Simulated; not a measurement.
Results of a calculation; reference values are marked as such.
Species: neutral rhenium. Configuration: [Xe] 4f14 5d5 6s2 (the NIST ground configuration). Code: a radial shooting solver on a logarithmic mesh with Libxc functionals. Model: Dirac Kohn-Sham, PBE, spin-unpolarised, spherical densities, point nucleus; open shells are shared between the two j in proportion to 2j + 1; speed of light set to 274.072 atomic units (2 times the physical value, a model run).

Normalised radial functions P(r) = r R(r) (large component), r in bohr:

| r | 5p3/2 |
|---|---|
| 0.001965 | 0.0032 |
| 0.002663 | 0.0057 |
| 0.003638 | 0.0102 |
| 0.004971 | 0.0179 |
| 0.006736 | 0.0306 |
| 0.009203 | 0.0516 |
| 0.01247 | 0.0829 |
| 0.01704 | 0.1284 |
| 0.02309 | 0.1832 |
| 0.03155 | 0.2369 |
| 0.04276 | 0.2566 |
| 0.05841 | 0.1967 |
| 0.07917 | 0.0271 |
| 0.1082 | -0.2192 |
| 0.1466 | -0.3658 |
| 0.2002 | -0.2085 |
| 0.2736 | 0.2379 |
| 0.3708 | 0.5427 |
| 0.5065 | 0.2824 |
| 0.6865 | -0.4078 |
| 0.9378 | -0.9687 |
| 1.271 | -0.9862 |
| 1.736 | -0.6126 |
| 2.353 | -0.2488 |
| 3.215 | -0.0605 |
| 4.357 | -0.0084 |
| 5.952 | -0.0005 |
| 8.067 | 0.0000 |
| 11.02 | 0.0000 |

5p3/2: eigenvalue -44.163 eV, 3 radial nodes at r = 0.0821, 0.234, 0.579 bohr, <r> = 1.25 bohr, 90 % of the charge inside 1.82 bohr.

Time and hardware: the run behind this took 0.2 s on one thread (processor not recorded).
